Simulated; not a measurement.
CCl3, charge -1, singlet, at a GFN2-xTB geometry (a gas-phase anion, which may not be bound at this level). Base run: the program with HF/def2-SVP.

Here is a job for the program.
Input:
```yaml
crystal:
  periodic: [false, false, false]
  atoms:
    - {symbol: C, position_ang: [-0.01109338, -0.01005188, 0.65819826]}
    - {symbol: Cl, position_ang: [0.00076126, 1.66832402, -0.05198398]}
    - {symbol: Cl, position_ang: [1.44532711, -0.83228868, -0.06582593]}
    - {symbol: Cl, position_ang: [-1.44217306, -0.83248762, -0.11449536]}
basis:
  gaussian:
    orbitals: def2-SVP
hamiltonian:
  xc: hf
total_charge: -1
```

Variants of this job, named by their change:

```json
[
 {"change": "base", "ΔE vs base (mEh)": "0.000"},
 {"change": "point_charge = charge:-1.0 position_ang:-3.3332, -0.8197, -3.0733", "ΔE vs base (mEh)": "106.0"},
 {"change": "fitting.mean_field = cc-pVTZ-JKFIT", "ΔE vs base (mEh)": "0.010"},
 {"change": "nuclear_model = gaussian", "ΔE vs base (mEh)": "…"},
 {"change": "lower_state_search = full", "ΔE vs base (mEh)": "0.000"},
 {"change": "lower_state_search = light", "ΔE vs base (mEh)": "0.000"},
 {"change": "forces = on", "ΔE vs base (mEh)": "0.000"},
 {"change": "point_charge = charge:1.0 position_ang:2.8453, -3.6753, -0.4194", "ΔE vs base (mEh)": "-121.4"},
 {"change": "accuracy = high", "ΔE vs base (mEh)": "-0.011"},
 {"change": "fitting.mean_field = def2-universal-JKFIT", "ΔE vs base (mEh)": "…"},
 {"change": "point_charge = charge:0.5 position_ang:2.9797, 2.4741, 2.7257", "ΔE vs base (mEh)": "-57.478"}
]
```

Question: Some entries are withheld; supply them.

Answer: 
- nuclear_model = gaussian, ΔE vs base (mEh): 1.217
- fitting.mean_field = def2-universal-JKFIT, ΔE vs base (mEh): 0.241

A gas-phase anion may not be bound at this level; its values then depend on the basis.
